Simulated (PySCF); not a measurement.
SiGeH3Cl3O

The system: SiGeH3Cl3O, a small molecule; neutral, singlet. The structure, one conformer, was relaxed in the gas phase by PBE0-D3(BJ)/def2-SVP. No frequency run checks that it is a minimum.

SMILES: Cl[Si](Cl)(Cl)[O][GeH3]

Coordinates in Å:
```
Ge1    -0.849   -1.235    0.752
O2     -0.434   -0.058   -0.544
Si3     0.682    1.087   -0.778
Cl4     1.822    0.644   -2.409
Cl5    -0.207    2.900   -1.069
Cl6     1.904    1.211    0.867
H7     -1.999   -2.057    0.163
H8     -1.274   -0.429    1.986
H9      0.399   -2.086    1.022
```

Shieldings: GIAO PBE0/pcSseg-2. Shifts are against computed references at the same level: H TMS (σ 31.24 ppm), Si TMS (σ 341.3 ppm). Core levels by delta-SCF with SCAN, pcX-2 on the ionised atom and pcseg-1 elsewhere, spin-free X2C (2p3/2 is the spin-free 2p value less a third of a first-order spin-orbit splitting); from the vacuum level, for chosen atoms.

(1) Give the NMR and core-level values of the distinct atoms.

(2) By CAM-B3LYP/def2-SVPD (TDDFT singlets, Tamm-Dancoff triplets, ionisation by delta-SCF), where does absorption start, and what does vertical ionisation take?

Answers

(1) 
```
   atoms    bonded to  σ (ppm)  δ (ppm)  core level (eV)
     Ge1    1 O + 3 H   1415.7        -                -
      O2  1 Ge + 1 Si    248.3        -        1s 538.28
     Si3   3 Cl + 1 O    362.5    -21.2     2p3/2 109.65
     Cl4         1 Si    790.7        -     2p3/2 206.46
     Cl5         1 Si    790.6        -     2p3/2 206.45
     Cl6         1 Si    797.6        -     2p3/2 206.50
H7 H8 H9         1 Ge    25.99     5.25                -
```

Values are those of this one static structure, with the three H of a rotating XH3 group averaged; atoms that internal rotation interchanges would show their mean in an NMR spectrum.

(2) The lowest singlet lies at 7.43 eV (f 0.002), the strongest of the first 6 at 8.45 eV (f 0.053), the lowest triplet at 7.02 eV; vertical ionisation takes 11.32 eV.

Shieldings and excitations lack spin-orbit coupling, which matters at and next to atoms heavier than Zn.

The 3 runs behind this took 7.9 min in all, one thread each of Intel Xeon Platinum 8259CL on a shared host, launched as `OMP_NUM_THREADS=1 python cluster_run.py task.json out`.
